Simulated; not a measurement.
The gradient vanishes at this geometry of [BeH2]+.

```xyz
3

Be     0.0000     0.0000     0.0000
H      0.6130    -0.8134     1.0592
H     -0.6130     0.8134    -1.0592
```
Charge +1, spin multiplicity 2.

**Question.** A frequency calculation with B3LYP (VWN5)-D3(BJ)/def2-TZVP, unrestricted as run follows. What does it show?

**Answer.** Saddle of order 2, 163i, 163i cm⁻¹. Modes (cm⁻¹): 163i, 163i, 1082, 1605. The lowest imaginary mode moves mainly H2, H3. Stepping along it and relaxing lowers the energy by 1.83 kcal/mol: the bonds are kept (that point against this one: Be–H 1.42 against 1.47 Å; sorted bond angles differing by up to 87°), and the point group is then C2v (minimum). The finite-difference Hessian keeps the D3 coordination weights fixed. At the final point <S²> = 0.76.
